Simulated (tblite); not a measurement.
C5H9BF2S.
Atom-mapped SMILES: `[CH3:1]/[CH:2]=[C:3](\[CH3:4])[S:5][CH2:6][B:7]([F:8])[F:9]` (hydrogens: H10, H11, H12 on C1; H13 on C2; H14, H15, H16 on C4; H17, H18 on C6)

Computed with GFN2-xTB (tblite), gas phase: L-BFGS steps from a force-field or distance-geometry start until the largest atomic force falls under 0.01 eV/Å.

Step 68: E = -797.4563 eV
```
atom  x, y, z in Å  |  force x, y, z in eV/Å
C1     -2.8957   -0.3044    0.3019    0.030   0.003   0.011
C2     -1.6936   -0.6882   -0.5052    0.006  -0.003  -0.009
C3     -0.5044   -0.0931   -0.4481    0.018  -0.026   0.017
C4     -0.1301    1.0209    0.4690   -0.019  -0.006  -0.002
S5      0.7291   -0.6395   -1.6128   -0.011  -0.012  -0.020
C6      2.3305   -0.0191   -0.9474    0.005   0.005   0.028
B7      2.6360   -0.4206    0.5461    0.015   0.015   0.009
F8      2.3708   -1.5963    1.0668   -0.022  -0.015   0.004
F9      3.2450    0.4088    1.3762   -0.012  -0.009  -0.018
H10    -3.7946   -0.7394   -0.1273    0.039   0.006  -0.009
H11    -2.8028   -0.6643    1.3268    0.003  -0.020   0.015
H12    -3.0156    0.7769    0.3354   -0.034   0.001  -0.001
H13    -1.8206   -1.5098   -1.1949   -0.002   0.013  -0.018
H14    -0.9712    1.2784    1.1057    0.003   0.036   0.007
H15     0.1754    1.9036   -0.0934    0.013  -0.015   0.017
H16     0.6984    0.7192    1.1144   -0.013   0.026  -0.011
H17     2.3795    1.0584   -1.1058    0.008  -0.008  -0.019
H18     3.0551   -0.4853   -1.6190   -0.025   0.009   0.002
```

Step 69: E = -797.4567 eV
```
atom  x, y, z in Å  |  force x, y, z in eV/Å
C1     -2.8970   -0.3063    0.3023    0.028   0.000   0.010
C2     -1.6933   -0.6863   -0.5046    0.002  -0.004  -0.003
C3     -0.5045   -0.0902   -0.4477    0.010  -0.030   0.015
C4     -0.1294    1.0235    0.4695   -0.017  -0.011  -0.002
S5      0.7287   -0.6379   -1.6121   -0.004   0.005  -0.018
C6      2.3318   -0.0182   -0.9476   -0.009  -0.006   0.006
B7      2.6345   -0.4198    0.5455    0.021   0.003   0.023
F8      2.3658   -1.5959    1.0651   -0.016   0.008   0.003
F9      3.2459    0.4081    1.3754   -0.017  -0.018  -0.014
H10    -3.7938   -0.7452   -0.1282    0.047   0.017  -0.002
H11    -2.8040   -0.6675    1.3272    0.004  -0.010   0.002
H12    -3.0210    0.7749    0.3362   -0.031  -0.013   0.001
H13    -1.8193   -1.5087   -1.1937    0.002   0.016  -0.019
H14    -0.9711    1.2831    1.1044    0.002   0.038   0.005
H15     0.1813    1.9050   -0.0918    0.006  -0.016   0.016
H16     0.6968    0.7187    1.1164   -0.012   0.026  -0.007
H17     2.3868    1.0586   -1.1093   -0.005  -0.011  -0.016
H18     3.0531   -0.4896   -1.6187   -0.013   0.007   0.001
```

**Question.** Estimate the geometry and energy of step 70. (The exact step hangs on the optimiser's Hessian estimate; all steps are aligned on step 69, rigid shifts and turns removed.)

**Answer.** E = -797.4570 eV, largest force 0.046 eV/Å
```
atom  x, y, z in Å  |  force x, y, z in eV/Å
C1     -2.8973   -0.3078    0.3030    0.020  -0.003   0.008
C2     -1.6929   -0.6848   -0.5043    0.002  -0.005   0.004
C3     -0.5043   -0.0886   -0.4471    0.003  -0.026   0.010
C4     -0.1291    1.0253    0.4698   -0.009  -0.011   0.001
S5      0.7285   -0.6371   -1.6117    0.004   0.021  -0.010
C6      2.3327   -0.0176   -0.9475   -0.019  -0.015  -0.014
B7      2.6335   -0.4194    0.5453    0.016  -0.011   0.030
F8      2.3613   -1.5958    1.0636   -0.007   0.031   0.002
F9      3.2459    0.4076    1.3752   -0.018  -0.024  -0.008
H10    -3.7922   -0.7494   -0.1289    0.042   0.018   0.000
H11    -2.8046   -0.6706    1.3277    0.008   0.000  -0.006
H12    -3.0261    0.7731    0.3371   -0.020  -0.022   0.005
H13    -1.8184   -1.5073   -1.1935    0.004   0.016  -0.019
H14    -0.9708    1.2877    1.1036    0.000   0.035   0.000
H15     0.1860    1.9058   -0.0905    0.000  -0.014   0.007
H16     0.6955    0.7191    1.1176   -0.007   0.021   0.003
H17     2.3921    1.0585   -1.1125   -0.016  -0.013  -0.011
H18     3.0515   -0.4926   -1.6184   -0.002   0.002   0.000
```

The energy changes by -0.0003 eV. The first-order estimate −F·Δx gives -0.0005 eV and the mean of the old and new forces, exact on a quadratic surface, -0.0003 eV. The step makes an angle of 73° with the force vector and moves no atom by more than 0.006 Å.

The cost below is that of the whole relaxation. Hardware: one thread, Arm Neoverse N1 (aarch64), no GPU, shared host. Cost: 2.5 s wall.
